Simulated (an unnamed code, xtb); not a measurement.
## Relative energy of two structures of CH2BeBrF

Structure I is a singlet given by its coordinates and structure II is `F[CH2][Be][Br]`, a singlet. Both are isolated molecules in the gas phase, relaxed with B3LYP-D3(BJ)/def2-SVP.

I (Å):

| atom | x (Å) | y (Å) | z (Å) |
| --- | --- | --- | --- |
| C | -0.0469 | -1.0397 | -0.2441 |
| Be | 0.0819 | 0.3524 | 0.6705 |
| Br | -0.0557 | 1.9224 | 1.8709 |
| F | 1.2509 | -0.1847 | -0.4096 |
| H | 0.3046 | -2.0282 | 0.0789 |
| H | -0.4876 | -1.0827 | -1.2487 |

Close contacts (Å): C1–Be2 1.67, C1–F4 1.56, Be2–Br3 1.98, Be2–F4 1.68, C1–H5 1.10, C1–H6 1.10.

II (Å):

```tsv
atom	x (Å)	y (Å)	z (Å)
C	-0.1007	-1.1819	-0.1016
Be	-0.8195	-0.0086	-1.0912
Br	-1.6519	1.3437	-2.2381
F	-0.3849	-2.4557	-0.6264
H	-0.4666	-1.1523	0.9444
H	1.0006	-1.0772	-0.0323
```

Quicker runs give these differences E(II) − E(I): GFN2-xTB +1.5 kcal/mol; HF/STO-3G +12.8 kcal/mol (at GFN2-xTB geometries); r2SCAN-D4/def2-SVP 0.0 kcal/mol (at GFN2-xTB geometries).

Question: Estimate E(II) − E(I) at the level CCSD(T)/def2-TZVPP.

Answer: Calculated at CCSD(T)/def2-TZVPP: E(II) − E(I) = −2.1 kcal/mol, so structure II lies lower.

How the difference moves with the method:

| level | geometry | E(II) − E(I) (kcal/mol) | departure from the last row (kcal/mol) | job, with rough time for the two |
| --- | --- | --- | --- | --- |
| GFN2-xTB | GFN2-xTB | +1.5 | +3.6 | optimisation |
| HF/STO-3G | GFN2-xTB | +12.8 | +14.9 | single point, 1.9 s |
| r2SCAN-D4/def2-SVP | GFN2-xTB | 0.0 | +2.1 | single point, 9.9 s |
| B3LYP-D3(BJ)/def2-SVP | B3LYP-D3(BJ)/def2-SVP | −0.5 | +1.6 | optimisation, 1.9 min |
| HF/def2-TZVPP | B3LYP-D3(BJ)/def2-SVP | −4.8 | −2.7 | part of the CCSD(T) run |
| MP2/def2-TZVPP | B3LYP-D3(BJ)/def2-SVP | −2.2 | 0.0 | part of the CCSD(T) run |
| CCSD(T)/def2-TZVPP | B3LYP-D3(BJ)/def2-SVP | −2.1 |  | single point, 7 min |

GFN2-xTB, HF/STO-3G put the two in the other order. r2SCAN-D4/def2-SVP finds them nearly level. The largest departure from CCSD(T)/def2-TZVPP is that of HF/STO-3G, 14.9 kcal/mol.

With harmonic frequencies from B3LYP-D3(BJ)/def2-SVP (ideal gas, rigid rotor, one conformer each, 298.15 K, 1 atm): the zero-point term adds +0.3 kcal/mol; ΔH is −1.8 and ΔG −2.2 kcal/mol.

The correlated steps freeze 11 core orbitals; the filled d shell of Br is correlated; the last core shell of Be is correlated, in a basis made for valence electrons. Run with the unnamed code, xtb 6.7.1; the last row on 1 thread of AMD EPYC (Zen 3) on a shared host.

Wall time of the runs with 6 atoms in the input: unnamed code (10 runs), 0.73 s to 3.6 min each. They ran on one thread of AMD EPYC (Zen 3). The times give a sense of scale, and aren't a controlled comparison. The machines were shared with other jobs. The unnamed code was a development build.
